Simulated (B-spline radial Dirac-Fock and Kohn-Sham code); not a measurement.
These are calculated numbers from a radial B-spline solver; the model is relaxed Dirac-Fock hole states (ΔSCF) with Breit and QED corrections and a finite nucleus. Free neutral atoms.

Question: Order these X-ray lines by photon energy, lowest first.
A. Pm Kα2
B. Pm Kβ2'
C. Th Kα2
D. Bi Kβ1
E. Ba Kβ1
F. Eu Kα2

Answer: E (36372.5 eV), A (38169.3 eV), F (40899.7 eV), B (44935.9 eV), D (87338.6 eV), C (89949.7 eV).
